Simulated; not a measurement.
`COBBr` + `BBr` → `BOC` + `BrBBr`  (redistribution)

Calculated with an electronic-structure code (gas phase, PBE0-D4/def2-TZVP geometries, no zero-point term in ΔE). CCSD(T)/CBS adds triple-zeta CCSD(T) − MP2 to the extrapolated MP2 energy (def2 sets, frozen cores). DFT in def2-TZVPP. For Br outer-core shells are correlated without core-valence functions, which leaves a few kJ/mol of doubt a bond. Scalar relativity is left out up to krypton. Each species was taken in one conformer, which may not be the lowest.

```json
{"level": "PBE", "ΔE (eV)": "0.01"}
{"level": "BHLYP", "ΔE (eV)": "0.09"}
{"level": "HF/def2-TZVPP", "ΔE (eV)": "0.15"}
{"level": "CCSD/def2-TZVPP", "ΔE (eV)": "0.07"}
```

Task: What does CCSD(T)/CBS give? (Estimate.)

Result: The calculation gave: +0.04 eV. The listed levels differ from it by -0.03, 0.05, 0.11, 0.03 eV.

Largest T1 diagnostic among the species: 0.014.

Leaving LDA and LC-ωPBE aside and taking each functional with its dispersion term where it has one, the values, not all of them listed here, spread over 0.07 eV, from PBE-D4 to BHLYP-D4. From PBE to PBE0 (25 % exact exchange), in def2-TZVPP and without D4, ΔE moves by +0.03 eV. In def2-TZVPP, CCSD(T) changes the Hartree–Fock value by −0.10 eV (the triples alone add −0.02 eV) and MP2 changes it by −0.12 eV.

CCSD(T)/CBS has its own doubt, a few kJ/mol and more with outer-core shells, so smaller differences from it don't rank the levels.

Wall-clock times of runs on species here (4 to 8 atoms): LC-wPBE/def2-TZVPP single point (2 runs), 0.95 to 1.1 s each on 4 threads; PBE0-D4/def2-TZVP vibrational analysis (4 runs), 18 to 51 s each on 2 to 4 threads. The processor was Arm Neoverse V1 (where recorded). Some hosts were shared, so the times are rough. The program was a development build.
